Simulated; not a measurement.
System: GaH, net charge 0, triplet state. 
Structure (B3LYP-D3(BJ)/def2-TZVP minimum search):
SMILES: [GaH]
```xyz
2

Ga     0.0000     0.0000    -0.0508
H      0.0000     0.0000     1.5741
```
Charge 0, spin multiplicity 3.

Property: vertical singlet-triplet gap (E(singlet) - E(triplet); the singlet is one closed-shell determinant, which may describe it poorly; each state is the SCF solution reached for its spin), in kJ/mol. Cores are frozen in MP2, double hybrids, RPA and coupled cluster. Open shells: UHF or UKS. Spin-orbit coupling is left out. Frozen are the shells of the preceding noble gas and the d and f shells that filled before the atom's block. Non-relativistic. CBS marks a two-point X^-3 extrapolation of the correlation energy; Hartree-Fock from the larger set. [CCSD(T)-MP2]/basis is that difference in the basis named.

| level | program | vertical singlet-triplet gap (kJ/mol) | minus last row |
|---|---|---|---|
| HF/aug-cc-pVDZ | unnamed code | -135.1 | 58.5 |
| HF/def2-SVPD | unnamed code | -133.4 | 60.2 |
| HF/aug-cc-pVQZ | unnamed code | -132.9 | 60.7 |
| HF/def2-QZVPPD | unnamed code | -133.1 | 60.5 |
| B3LYP/def2-TZVPD | unnamed code | -210.3 | -16.7 |
| CAM-B3LYP/def2-TZVPD | unnamed code | -207.5 | -13.9 |
| MP2/aug-cc-pVDZ | unnamed code | -177.5 | 16.1 |
| MP2/def2-QZVPPD | unnamed code | -182.9 | 10.7 |
| MP2/CBS(aug-cc-pVTZ,aug-cc-pVQZ) | unnamed code | -185.0 | 8.6 |
| MP2/CBS(def2-TZVPPD,def2-QZVPPD) | unnamed code | -184.5 | 9.1 |
| RI-MP2/CBS(aug-cc-pVTZ,aug-cc-pVQZ) | unnamed code | -184.9 | 8.7 |
| SCS-MP2/def2-SVPD | unnamed code | -189.6 | 4.0 |
| SCS-MP2/def2-QZVPPD | unnamed code | -199.1 | -5.5 |
| CCSD/aug-cc-pVDZ | unnamed code | -192.3 | 1.3 |
| CCSD/def2-TZVPPD | unnamed code | -194.0 | -0.4 |
| CCSD/CBS(def2-TZVPPD,def2-QZVPPD) | unnamed code | -193.8 | -0.2 |
| CCSD(T)/def2-SVPD | unnamed code | -190.6 | 3.0 |
| CCSD(T)/def2-TZVPPD | unnamed code | -193.8 | -0.2 |
| CCSD(T)/def2-QZVPPD | unnamed code | -193.0 | 0.6 |
| RI-MP2/CBS(aug-cc-pVTZ,aug-cc-pVQZ)+[CCSD(T)-MP2]/aug-cc-pVQZ | unnamed code | -194.7 | -1.1 |
| CCSD(T)/CBS(aug-cc-pVTZ,aug-cc-pVQZ) | unnamed code | -193.6 | 0.0 |
